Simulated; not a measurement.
C12H16OTi⁻, that is TiCp2Me(OMe) with one electron more. Charge -1, multiplicity 2. Geometry r2SCAN-D4/def2-SVP, that of the neutral singlet.

```csv
atom,x (Å),y (Å),z (Å)
Ti1,-0.066,-0.106,-0.003
C2,1.523,-0.278,-1.799
C3,2.134,0.497,-0.788
C4,1.401,1.708,-0.659
C5,0.338,1.678,-1.588
C6,0.393,0.444,-2.281
H7,1.851,-1.258,-2.144
H8,3.014,0.218,-0.209
H9,1.601,2.500,0.064
H10,-0.434,2.438,-1.708
H11,-0.290,0.127,-3.068
C12,-1.671,-1.612,0.980
C13,-0.429,-2.293,0.986
C14,-0.045,-2.522,-0.359
C15,-1.051,-1.976,-1.197
C16,-2.052,-1.406,-0.368
H17,-2.197,-1.231,1.855
H18,0.130,-2.598,1.869
H19,0.865,-3.025,-0.686
H20,-1.056,-1.995,-2.286
H21,-2.936,-0.866,-0.708
C22,1.145,-0.131,1.795
H23,0.470,-0.336,2.642
H24,1.583,0.871,1.938
H25,1.964,-0.870,1.812
O26,-1.175,1.130,0.747
C27,-1.238,2.438,1.188
H28,-0.710,2.550,2.157
H29,-2.289,2.750,1.342
H30,-0.776,3.155,0.477
```

Single mean-field runs in def2-TZVP are fitted with def2-universal-jkfit. At PBE-D4/def2-TZVP, PBE0-D4/def2-TZVP the highest occupied level of the charge -1 doublet lies above zero (up to 2.51 eV). Energy differences disagree on whether the electron is bound (positive means bound): -0.10 eV (vertical, to the charge 0 singlet, at PBE-D4/def2-TZVP), but 0.12 eV at PBE0-D4/def2-TZVP.

Estimate the α-spin orbital energies around the gap (eV) with PBE-D4/def2-TZVP, PBE0-D4/def2-TZVP.


| orbital | PBE-D4/def2-TZVP | PBE0-D4/def2-TZVP |
| --- | --- | --- |
| HOMO−5 | -2.07 | -3.20 |
| HOMO−4 | -1.57 | -2.76 |
| HOMO−3 | -1.47 | -2.47 |
| HOMO−2 | -0.87 | -1.88 |
| HOMO−1 | -0.82 | -1.82 |
| HOMO | 2.51 | 1.08 |
| LUMO | 3.01 | 3.65 |
| LUMO+1 | 3.31 | 4.60 |
| LUMO+2 | 3.67 | 4.64 |
| LUMO+3 | 3.73 | 4.93 |
| LUMO+4 | 3.86 | 5.00 |
| LUMO+5 | 4.20 | 5.11 |
| β HOMO | -0.75 | -1.75 |
| β LUMO | 3.03 | 3.66 |

Wall-clock times with 30 atoms in the input: PBE-D4/def2-TZVP single point, 7 s; PBE0-D4/def2-TZVP single point, 14 s. They ran on one NVIDIA H100 GPU, with 2 threads of AMD EPYC 7R13. Launch command: `dft run in.yaml --threads 2 --pin off --events-out ev --progress --plain --max-ram 32768MiB --backend cuda --devices 0, --max-vram 18GiB`. This isn't a like-for-like benchmark. The hosts and some GPUs were shared, so the times are rough. The program was a development build.
